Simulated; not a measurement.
The gradient vanishes at this geometry of SbHF2 (point group Cs).

```xyz
4

Sb    -0.6694     0.0000     0.0490
H     -0.2905     0.0000     1.8562
F     -0.2983     0.0000    -1.9445
F      1.2583     0.0000     0.0392
```
Charge 0, spin multiplicity 1.

Problem. A frequency calculation with PBE-D3(BJ)/def2-TZVP with def2 ECPs, restricted as run follows. What does it show?

Solution. First-order saddle, 861i cm⁻¹. Vibrational wavenumbers (cm⁻¹): 861i, 265, 456, 581, 753, 1547. The lowest imaginary mode moves mainly H2. Stepping along it and relaxing lowers the energy by 51.5 kcal/mol: the bonds are kept, in a shape that is pyramidal, angles summing to 282° (that point against this one: H–Sb 1.75 against 1.85 Å; F–Sb 1.93 against 1.93/2.03 Å; H–Sb–F angles differing by up to 65°), and the point group is then Cs (minimum). The finite-difference Hessian keeps the D3 coordination weights fixed.
